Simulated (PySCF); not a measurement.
An element was calculated at UHF (PySCF 2.14, spin-free X2C, a triple-zeta basis, no spin-orbit coupling), in the ground configurations that NIST lists.

| Quantity | Value |
| --- | --- |
| first ionisation energy | 8.989 eV |
| second ionisation energy | 16.673 eV |
| third ionisation energy | 28.268 eV |

Which element is it?

Astatine (At, Z = 85), in x2c-TZVPPall. NIST lists 9.318, 17.88 ± 0.02, 26.58 ± 0.05 eV for these ionisation energies.
